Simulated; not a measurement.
Reactions of C3H9AlO (`CO[CH2][AlH][CH3]`).

Calculated with an electronic-structure code (gas phase, PBE0-D4/def2-TZVP geometries, no zero-point term in ΔE). CCSD(T)/CBS is the MP2 limit (def2-TZVPP, def2-QZVPP) plus CCSD(T) − MP2 in def2-TZVPP, frozen cores. This one scheme is used for every species. DFT in def2-TZVPP. B3LYP here is the variant with VWN-RPA as its local correlation; programs differ in this. For Br, Ge, Se outer-core shells are correlated without core-valence functions, which leaves a few kJ/mol of doubt a bond. Scalar relativity is left out up to krypton. One conformer a species, not always the lowest.

| reaction | CCSD(T)/CBS(def2) (eV) |
| --- | --- |
| `CO[CH2][AlH][CH3]` + `C[SeH]` → `[CH3][AlH][Se]C` + dimethyl ether | -1.56 |
| `CO[CH2][AlH][CH3]` + GeH₄ → `[CH3][AlH][GeH3]` + dimethyl ether | ? |
| `CO[CH2][AlH][CH3]` + `[NH2][AlH2]` → `[CH3][AlH][NH][AlH2]` + dimethyl ether | -1.30 |
| `CO[CH2][AlH][CH3]` + `NC[SiH3]` → `[CH3][AlH][NH]C[SiH3]` + dimethyl ether | -1.29 |
| `CO[CH2][AlH][CH3]` + `[CH3][ZnH]` → `C[CH2][ZnH]` + `CO[CH2][AlH2]` | ? |
| `CO[CH2][AlH][CH3]` + HBr → `[CH3][AlH][CH2]Br` + CH₃OH | ? |
| `CO[CH2][AlH][CH3]` + `BN` → `BNCOC` + `[CH3][AlH2]` | 0.24 |
| `CO[CH2][AlH][CH3]` + `CC(=N)O` → `COC(C)=N` + `CO[CH2][AlH2]` | 0.88 |
| `CO[CH2][AlH][CH3]` + H₂S → `COCS` + `[CH3][AlH2]` | 0.16 |

(1) Fill in the missing values. (Best estimate.)

Largest T1 diagnostic: 0.014, for `[CH3][ZnH]`.

## Answers

(1) The program gave: `CO[CH2][AlH][CH3]` + GeH₄ → `[CH3][AlH][GeH3]` + dimethyl ether: -0.55 eV; `CO[CH2][AlH][CH3]` + `[CH3][ZnH]` → `C[CH2][ZnH]` + `CO[CH2][AlH2]`: +0.63 eV; `CO[CH2][AlH][CH3]` + HBr → `[CH3][AlH][CH2]Br` + CH₃OH: -0.50 eV.

Wall-clock times of runs on species here (2 to 15 atoms): PBE0-D4/def2-TZVPP single point (23 runs), 0.25 to 4.8 s each; PBE0-D4/def2-TZVP vibrational analysis (19 runs), 2.9 s to 3.9 min each. They ran on 2 to 4 threads of various AMD EPYC, Arm Neoverse and Intel Xeon processors (where recorded). Some hosts were shared with other jobs. The program was a development build.
